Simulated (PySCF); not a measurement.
In(H)3(PH3) (H6InP), SMILES P.[InH3] (of its parts, which are bonded in the computed structure), neutral, multiplicity 1.

Coordinates come from a B3LYP-D3(BJ)/def2-TZVP optimisation. The def2 effective core potentials stand for the cores of In; spin–orbit coupling is left out.

Calculation: TDA-PBE0/def2-SVPD (PySCF 2.14.0).

Vertical excitations; the highest root listed may be one member of a degenerate set.  State labels are in the subgroup Cs.

```tsv
state	symmetry	energy (eV)	λ (nm)	f	main pairs
S1	A"	5.87	211	0.000	HOMO→LUMO (degenerate set)
S2	A'	5.87	211	0.000	HOMO−1→LUMO (degenerate set)
S3	A"	6.50	191	0.002	HOMO−1→LUMO+1, HOMO→LUMO+2 (degenerate set)
S4	A'	6.50	191	0.002	HOMO→LUMO+1, HOMO−1→LUMO+2 (degenerate set)
S5	A"	6.50	191	0.000	HOMO→LUMO+2 50 %, HOMO−1→LUMO+1 50 %
S6	A'	6.62	187	0.026	HOMO−1→LUMO+2 43 %, HOMO→LUMO+1 43 %, HOMO−2→LUMO 12 %
S7	A"	6.77	183	0.123	HOMO→LUMO+3 (degenerate set)
S8	A'	6.77	183	0.123	HOMO−1→LUMO+3 (degenerate set)
S9	A'	7.42	167	0.616	HOMO−2→LUMO 72 %, HOMO−2→LUMO+3 13 %
S10	A'	7.50	165	0.001	HOMO−2→LUMO+2 84 %
T1	A"	5.48	226	0	HOMO→LUMO (degenerate set)
T2	A'	5.48	226	0	HOMO−1→LUMO (degenerate set)
T3	A"	6.04	205	0	HOMO→LUMO+3, HOMO→LUMO+4, HOMO→LUMO+2, HOMO−1→LUMO+1 (degenerate set)
T4	A'	6.04	205	0	HOMO−1→LUMO+3, HOMO−1→LUMO+4, HOMO→LUMO+1, HOMO−1→LUMO+2 (degenerate set)
```
Triplets are in the Tamm–Dancoff approximation.
